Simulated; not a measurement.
Input (B2GP-PLYP/def2-TZVPD):

Input:
```yaml
crystal:
  periodic: [false, false, false]
  atoms:
    - {symbol: Mn, position_ang: [-0.00000000, -0.00000000, -1.40628783]}
    - {symbol: Br, position_ang: [0.00000000, 0.00000000, 1.00449130]}
basis:
  gaussian:
    orbitals: def2-TZVPD
hamiltonian:
  xc: {name: B2GP-PLYP}
magnetization: {spin_polarized: true, initial_magnetization: 6}
correlation: {electrons: outside_noble_gas}
```

End of the output:

```
integrals: 0.08 GiB planned
794 factors; integrals over basis functions are off by at most 1.2e-3 eV
mean field: 0.68 GiB planned
mean field evaluation 1: about -101337.2667 eV, gradient 1.7e1 eV
mean field evaluation 2: about -101337.3670 eV, gradient 1.7e1 eV
mean field evaluation 4: about -101339.4713 eV, gradient 2.8e0 eV
mean field evaluation 8: about -101339.6277 eV, gradient 2.1e-1 eV
mean field evaluation 16: about -101339.6282 eV, gradient 3.6e-4 eV
mean field -101339.62824320 eV, -3724.1626474705 hartree, gradient 6.8e-6 eV, S^2 12.003616; 0 other end points of the search recorded, 0 dependent functions left out
23 core orbitals not correlated
reference -101339.62833970 eV, -3724.1626510169 hartree; 10, 4 occupied and 72, 78 virtual orbitals, 794 factors
second order -7.92225821 eV of doubles, -0.00000000 eV of singles
Total energy: -101342.48035266 eV, -3724.2674605600 hartree
```
